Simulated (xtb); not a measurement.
xtb input:

```bash
xtb mol.xyz --gfn 2 --ohess tight --chrg -1 --uhf 0
```
mol.xyz:
```
5

Al     0.09849744    -0.50159068     0.03328963
O      1.23759436     0.17549526    -1.05565151
H      1.72660083     0.62435580    -1.66858173
O     -1.20346978    -0.24801663     1.08560751
H     -1.93324105    -0.07490523     1.62005649
```

Task: What final total energy does it print?

Result: -10.45307 Eh (GFN2-xTB).
